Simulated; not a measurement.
`C=C[CH2][AlH][CH3]`. Total charge 0; spin multiplicity 1.

Z-matrix (Å, degrees):
```
Al
C 1 1.955
C 1 2.179 2 110.1
C 1 2.398 2 117.1 3 -36.9
C 1 2.057 2 121.9 3 42.4
H 1 1.584 2 125.3 3 -156.6
H 2 1.093 1 112.5 3 -16.3
H 2 1.095 1 110.6 3 -136.2
H 2 1.094 1 111.6 3 104.9
H 3 1.090 1 111.6 2 6.1
H 4 1.082 1 125.1 2 -23.9
H 4 1.085 1 91.5 2 -149.1
H 5 1.083 1 123.9 2 28.9
H 5 1.088 1 104.2 2 162.1
```

Task: What are the harmonic wavenumbers in cm⁻¹ at PBE0-D4/def2-TZVP (finite differences of forces, unscaled)? (Best estimate.)

Result: The calculation gave: 76, 102, 139, 166, 357, 433, 443, 496, 561, 648, 658, 709, 739, 778, 838, 892, 944, 1026, 1062, 1222, 1225, 1302, 1426, 1444, 1448, 1479, 1595, 1920, 3037, 3113, 3124, 3130, 3140, 3157, 3230, 3256.

Task: Is this a minimum?

Result: Yes, all 36 modes are real.

Task: Give the ideal-gas thermochemistry at 298.15 K and 1 bar (rigid rotor, harmonic oscillator; point group C1, symmetry number 1).

Result: Zero-point energy 295.0 kJ/mol; H(298) − E = 317.9 kJ/mol; entropy 353.9 J/(mol·K), of which translation 164.1, rotation 110.3, vibration 79.5; G(298) − E = 212.4 kJ/mol. Modes under 100 cm⁻¹ are hindered rotations or soft bends, so the harmonic entropy is rough.

Task: Rotational constants (cm⁻¹)?

Result: 0.2052, 0.09554, 0.08523.

Wall times of runs on this molecule (14 atoms): PBE0-D4/def2-TZVP relaxation, 2.2 min; PBE0-D4/def2-TZVP vibrational analysis, 2.6 min. They ran on 4 threads of Intel Xeon Platinum 8488C. The hosts were shared with other jobs. The program was a development build.
